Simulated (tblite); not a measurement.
Compound: C₄H₁₃NSSi.
Z-matrix (Å and degrees, GFN2-xTB geometry), rows numbered from 1:
```
C 
S   1  1.8198
Si  2  2.1453  1   99.99
N   3  1.7092  2  106.12  1    64.22
C   4  1.4483  3  123.60  2  -178.52
C   5  1.5271  4  109.57  3   151.30
C   5  1.5285  4  111.53  3   -85.35
H   1  1.0855  2  109.33  3    66.24
H   1  1.0849  2  109.74  3   -55.00
H   1  1.0847  2  107.00  3  -174.60
H   3  1.4602  2  103.16  1  -169.62
H   3  1.4606  2  109.08  1   -50.67
H   4  1.0118  3  118.22  2    32.84
H   5  1.0947  4  106.54  3    33.21
H   6  1.0867  5  110.38  4  -176.14
H   6  1.0871  5  110.18  4   -56.02
H   6  1.0885  5  110.24  4    63.80
H   7  1.0881  5  110.23  4   -61.97
H   7  1.0871  5  109.96  4    57.74
H   7  1.0867  5  110.53  4   177.93
```

Level: GFN2-xTB in tblite, geometry and Hessian alike; calculated harmonic values, unscaled, isolated species. This tight-binding method is rough: wavenumbers can miss measured ones by several per cent, in bad cases by 10 to 20. Modes of hydrogen on silicon can be 10 to 20 % off. One conformer, not necessarily the lowest.

Harmonic wavenumbers (cm⁻¹): 35.6, 44.0, 81.2, 88.7, 115.3, 176.9, 194.1, 223.6, 244.4, 337.9, 392.0, 445.4, 507.0, 519.3, 538.3, 595.8, 723.9, 741.7, 787.3, 823.8, 923.5, 941.9, 946.1, 958.8, 970.6, 1038.1, 1137.0, 1141.3, 1185.8, 1267.7, 1316.2, 1319.0, 1379.2, 1397.9, 1411.0, 1456.0, 1460.0, 1486.8, 1491.5, 1495.4, 1502.9, 2257.3, 2286.1, 2939.2, 3024.3, 3029.8, 3030.9, 3038.0, 3039.2, 3043.6, 3044.2, 3046.1, 3057.6, 3409.1.

A = 3433, B = 817.8, C = 718.4 MHz; mass 135.054 u (most abundant isotopes); point group C1, symmetry number 1.

Q: What is the zero-point energy?

A: Half the sum of the wavenumbers: 36044 cm⁻¹ = 103.06 kcal/mol.

Q: What is S at 500 K and 1 bar for an ideal gas of classical rigid rotors and harmonic oscillators?

A: Translation 43.21, rotation 31.00, vibration 58.58: S = 132.8 cal/(mol K).

Q: And Cp and H(500 K) − H(0)?

A: Cp = 59.39 cal/(mol K), of which vibrations give 51.44 (their classical limit is 54 R = 107.3); H(500 K) − H(0) = 18.06 kcal/mol without the zero-point energy, 14.08 from vibrations.

Q: How do the functions run with temperature in this model?

A: 
```tsv
T (K)	S (cal/(mol K))	Cp (cal/(mol K))	H − H(0) (kcal/mol)	G − H(0) (kcal/mol)	ln q(vib)
150	84.0	26.9	2.73	-9.87	4.58
250	100.0	36.7	5.91	-19.10	7.87
298.15	106.9	41.5	7.79	-24.08	9.37
400	120.5	51.1	12.52	-35.67	12.42
600	144.3	66.4	24.35	-62.20	18.09
900	174.3	81.6	46.73	-110.13	25.88
```

q(vib) and H(0) count from the zero-point level.

Q: Blend soft modes into free rotors: weight 1/[1 + (100 cm⁻¹/ν̃)⁴] for the oscillator and the rest for a rotor with moment μB/(μ + B), μ = h/(8π²ν), B = 10⁻⁴⁴ kg m². What vibrational entropy results?

A: 52.55 cal/(mol K) in place of 58.58, which changes −T·S at 500 K by +3.02 kcal/mol.

Q: What must be added to the electronic energy to get the Gibbs energy at 500 K and 1 bar?

A: ZPE + [H(500 K) − H(0)] − T·S = 103.06 + 18.06 − 66.40 = 54.72 kcal/mol.

Q: Which modes carry the vibrational entropy at 500 K?

A: 35.6 cm⁻¹: 6.52; 44.0 cm⁻¹: 6.10; 81.2 cm⁻¹: 4.88; 88.7 cm⁻¹: 4.71; 115.3 cm⁻¹: 4.19; 176.9 cm⁻¹: 3.35 cal/(mol K); the other 48 give 28.85 together.

Hindered rotation and anharmonicity are outside this model. Other conformers, if any are populated, would add a mixing term that is left out. The structure is chiral; the term R ln 2 for an equal mix with its mirror image is left out.

The GFN2-xTB harmonic vibrations run behind this (20 atoms in its input) took 0.83 s (wall time) on one thread of Arm Neoverse V1. The host was shared with other jobs.
